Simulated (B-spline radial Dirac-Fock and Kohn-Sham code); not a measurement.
These are calculated numbers from an atomic code on a B-spline grid; the model is ΔSCF Dirac-Fock with Breit, self-energy and vacuum polarisation, finite nucleus, configuration average. No correlation.

**Question.** Identify the element and charge state from the binding energies below (tabulated ground configuration; the least bound level is included).

```tsv
level	binding energy (eV)
K	54184.6
L1	10839.3
L3	9647.9
M1	3864.5
M2	3676.9
M3	3504.4
M4,5	3204.1
```

**Answer.** Tb⁴¹⁺: Z = 65 with 24 electrons, [Ar] 3d6. The hydrogen-like estimate √(E/Ry) = 63.1 for the K level lies 1.9 below Z (screening lowers it, relativity raises it); the outermost level, at 3204.1 eV, fixes the charge.

**Question.** An atom or ion in its tabulated ground configuration has these computed binding energies (the last is its least bound level). Which is it?

```tsv
level	binding energy (eV)
2s	28435.8
3s	8055.5
4p1/2	2574.2
4d3/2	1880.5
4f7/2	1383.5
5p1/2	1117.0
5d	860.5
```

**Answer.** Fm²⁹⁺: Z = 100 with 71 electrons, [Xe] 4f14 5d3.

**Question.** An atom or ion in its tabulated ground configuration has these computed binding energies (the last is its least bound level). Which is it?

```
level  binding energy (eV)
   1s              90814.8
   2s              16686.4
3d5/2               2869.4
   4s               1228.6
4p3/2                966.1
5p1/2                375.6
   5d                271.0
```

**Answer.** Bi¹⁴⁺: Z = 83 with 69 electrons, [Xe] 4f14 5d1. The hydrogen-like estimate √(E/Ry) = 81.7 for the K level lies 1.3 below Z (screening lowers it, relativity raises it); the outermost level, at 271.0 eV, fixes the charge.

**Question.** Identify the element and charge state from the binding energies below (tabulated ground configuration; the least bound level is included).

```
level  binding energy (eV)
    K              38057.2
   L1               6607.3
   M1               1875.8
   M2               1721.7
   M4               1379.7
   N1                763.6
 N2,3                687.2
```

**Answer.** Ba²¹⁺: Z = 56 with 35 electrons, [Ar] 3d10 4s2 4p5. The hydrogen-like estimate √(E/Ry) = 52.9 for the K level lies 3.1 below Z (screening lowers it, relativity raises it); the outermost level, at 687.2 eV, fixes the charge.
